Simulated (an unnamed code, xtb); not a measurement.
One start relaxed at several levels (xtb for GFN2-xTB, else the unnamed code in def2-TZVP with def2 ECPs; the unnamed code runs restricted): O4W, start arrangement: square pyramid, atoms in the order W-O-O-O-O.

```xyz
5

W     -0.1327     0.6982    -0.9404
O     -1.1692     0.0471     0.1427
O     -0.0107    -1.0023     0.6204
O      1.0257    -0.3512    -0.4627
O      0.2869     0.6082     0.6401
```
Charge 0, spin multiplicity 1.

Bonds are judged by distance (1.2 times the sum of covalent radii, 1.32 for bridging hydrogen, 1.5 where pieces are held stiffly; atoms across a flat four-ring of two O, N, S or halogen bridges, and doubly bridged s-block atoms, are not joined).

| level | first stationary point | lowering from it (kcal/mol) | final structure | point group | O–O bonds (Å) | O–W bonds (Å) | lowest mode (cm⁻¹) | rough cost (core-s, shared machine) |
|---|---|---|---|---|---|---|---|---|
| GFN2-xTB | minimum | 0.0 | three-dimensional, 5 bonds (2 O with 1 neighbour, 2 O with 2 neighbours, 1 W with 4 neighbours) | C2v | 1.454 | 1.713 to 1.823 | 90 | - |
| PBE0-D3(BJ) | minimum | 0.0 | three-dimensional, 5 bonds (2 O with 1 neighbour, 2 O with 2 neighbours, 1 W with 4 neighbours) | C2v | … | … | 67 | 100 |

Estimate the withheld PBE0-D3(BJ) entries.


- PBE0-D3(BJ), O–O bonds (Å): 1.491
- PBE0-D3(BJ), O–W bonds (Å): 1.708 to 1.893

Spin–orbit coupling is left out, which matters for heavy atoms. The multiplicity was held at 1; other spin states were not compared, and one may lie lower.
